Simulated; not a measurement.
Reactions of `[F][Al]([Cl])[GeH3]`.

Calculated with an electronic-structure code (gas phase, PBE0-D4/def2-TZVP geometries, no zero-point term in ΔE). CBS: MP2 limit from def2 TZ/QZ plus the TZ coupled-cluster correction, frozen cores. This one scheme is used for every species, atoms too. DFT in def2-TZVPP. Open shells (•) are unrestricted, without spin–orbit coupling. Spin–orbit coupling would lower the free atoms: a little for Al, Cl, F; clearly for Ge. Bonds to Ge, Se are less sure, by a few kJ/mol each and by 10 to 20 or more in all where they break to atoms, as the def2 sets lack core-valence functions. Scalar relativity is left out up to krypton. One conformer a species, not always the lowest.

```json
{"reaction": "`[F][Al]([Cl])[GeH3]` + `C=CF` → `C=[CH][GeH3]` + `[F][Al]([F])[Cl]`", "CCSD(T)/CBS(def2) (kcal/mol)": "-48.6"}
{"reaction": "`[F][Al]([Cl])[GeH3]` + `FC(F)(F)C1=CC(C(F)(F)F)=[O+][Al-]([Cl])([Cl])[O]1` → `FC(F)(F)C1=CC(C(F)(F)F)=[O+][Al-]([F])([Cl])[O]1` + `[Cl][Al]([Cl])[GeH3]`", "CCSD(T)/CBS(def2) (kcal/mol)": "0.7"}
{"reaction": "`[F][Al]([Cl])[GeH3]` + `O[Si](O)(O)O` → `O[Si](O)(O)[O][Al]([F])[Cl]` + GeH₄", "CCSD(T)/CBS(def2) (kcal/mol)": "-28.9"}
{"reaction": "`[F][Al]([Cl])[GeH3]` → Al• + Cl• + F• + Ge• + 3 H•", "CCSD(T)/CBS(def2) (kcal/mol)": "513.7"}
{"reaction": "`[F][Al]([Cl])[GeH3]` + HCl → `[F][Al]([Cl])[Cl]` + GeH₄", "CCSD(T)/CBS(def2) (kcal/mol)": "-28.5"}
{"reaction": "`[F][Al]([Cl])[GeH3]` + HCl → `[Cl][Al]([Cl])[GeH3]` + H–F", "CCSD(T)/CBS(def2) (kcal/mol)": "?"}
{"reaction": "`[F][Al]([Cl])[GeH3]` + H₂ → `[Cl][AlH][GeH3]` + H–F", "CCSD(T)/CBS(def2) (kcal/mol)": "?"}
{"reaction": "`[F][Al]([Cl])[GeH3]` + `CNBO` → `CN[BH][GeH3]` + `[OH][Al]([F])[Cl]`", "CCSD(T)/CBS(def2) (kcal/mol)": "3.1"}
{"reaction": "`[F][Al]([Cl])[GeH3]` + `C[Se][SiH2]O` → `C[Se][Al]([F])[Cl]` + `O[SiH2][GeH3]`", "CCSD(T)/CBS(def2) (kcal/mol)": "?"}
{"reaction": "`[F][Al]([Cl])[GeH3]` + SiH₄ → `[F][Al]([SiH3])[Cl]` + GeH₄", "CCSD(T)/CBS(def2) (kcal/mol)": "5.6"}
```

Task: Fill in the missing values. (Best estimate.)

Result: The calculation gave: `[F][Al]([Cl])[GeH3]` + HCl → `[Cl][Al]([Cl])[GeH3]` + H–F: +4.6 kcal/mol; `[F][Al]([Cl])[GeH3]` + H₂ → `[Cl][AlH][GeH3]` + H–F: +40.5 kcal/mol; `[F][Al]([Cl])[GeH3]` + `C[Se][SiH2]O` → `C[Se][Al]([F])[Cl]` + `O[SiH2][GeH3]`: -5.9 kcal/mol.

Largest T1 diagnostic: 0.018, for Al•.

Wall times of runs on species here (2 to 17 atoms): PBE0-D4/def2-TZVPP single point (23 runs), 0.05 to 15 s each on 2 to 11 threads, plus one NVIDIA H100 GPU for 2 of the runs; CCSD(T)/def2-TZVPP single point (22 runs), 0.1 s to 2.4 min each on 2 to 11 threads, plus one NVIDIA H100 GPU for 6 of the runs; PBE0-D4/def2-TZVP relaxation (23 runs), 0.15 s to 2.6 min each on 2 to 11 threads, plus one NVIDIA H100 GPU for 4 of the runs; PBE0-D4/def2-TZVP vibrational analysis (19 runs), 0.15 s to 4.1 min each on 2 to 4 threads, plus one NVIDIA H100 GPU for 2 of the runs. They ran on various AMD EPYC, Arm Neoverse and Intel Xeon processors (where recorded). Some hosts and some GPUs were shared, and the program was a development build.
